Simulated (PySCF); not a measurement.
The numbers are results of PBE0-D3(BJ)/def2-TZVP in PySCF, not measurements. Isolated molecules, 0 K electronic values unless said otherwise. Delta-SCF ions had no search for a lower state. Excitations are Tamm–Dancoff values on a coarser integration grid. The basis has no diffuse functions, so Rydberg states are missing or too high.

Reference species (SMILES): `C/C=[SiH]/C` (neutral, multiplicity 1).

```yaml
vertical ionisation energy (Delta-SCF): 7.71 eV
HOMO: -5.80 eV
HOMO–LUMO gap: 5.30 eV
brightest of the four lowest singlets (TDA): 5.39 eV
```

Changed species: `C(=C/C)/[SiH3]`.

Q: Predict the effect on the vertical ionisation energy (Delta-SCF), HOMO, HOMO–LUMO gap and brightest of the four lowest singlets (TDA).

A: the vertical ionisation energy (Delta-SCF) goes up by 1.82 eV, to 9.53 eV; the HOMO drops by 1.71 eV, to -7.51 eV; the HOMO–LUMO gap rises by 1.80 eV, to 7.10 eV; the brightest of the four lowest singlets (TDA) increases by 1.55 eV, to 6.94 eV.
